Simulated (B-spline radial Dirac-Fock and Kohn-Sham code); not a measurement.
These are calculated numbers from a radial B-spline solver; the model is independent-particle radiative and Coulomb Auger rates from relativistic LDA hole-state orbitals, with Dirac-Fock energies. Free neutral atoms.

Problem. Order these holes by natural width, smallest first.
A. At L2 (2p1/2)
B. Pm K (1s)
C. Pr M5 (3d5/2)
D. Ti L2 (2p1/2)
E. Sb L2 (2p1/2)

Solution. D (0.259 eV), C (0.808 eV), E (2.76 eV), A (6.65 eV), B (18.0 eV).
